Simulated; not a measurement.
Ionisation of neutral seaborgium, [Rn] 5f14 6d4 7s2, to [Rn] 5f14 6d3 7s2 as the strength of local exchange is varied. Method: scalar-relativistic Kohn-Sham, Slater X-alpha exchange (alpha = 2/3 is LDA exchange), no correlation, spin-polarised, spherical densities, finite nucleus; open shells are filled with parallel spins first (spin-orbit coupling, left out, can overturn this in heavy ions); Fermi nuclear charge, rms radius 5.97 fm (estimated from 0.836 A^(1/3) + 0.57 fm); computed with a radial shooting solver on a logarithmic mesh with Libxc functionals.

alpha  E(Sg) (hartree)  exchange (hartree)  IE (eV)  -e of the level emptied (eV)  <r> of it (bohr)
0.659      -40417.0069           -576.9165    7.481                    3.619 (6d)             2.359
0.667      -40424.0892           -584.0284    7.575                    3.699 (6d)             2.352
0.832      -40570.4533           -731.2867    9.627                    5.498 (6d)             2.221
0.917      -40646.0711           -807.5752   10.765                    6.519 (6d)             2.163
1          -40720.0525           -882.3492   11.927                    7.573 (6d)             2.111

NIST Atomic Spectra Database: 7.8 +/- 0.5 eV (semi-empirical). The Delta-SCF value meets it near alpha = 0.69. Open shells are spherical and high-spin; term and fine-structure splittings are not resolved. Spin-orbit splitting is averaged out at the scalar-relativistic level.

Run times: 10 timed runs behind this took 0.48 to 0.51 s of wall time each (median 0.49 s), on one thread (processor not recorded).
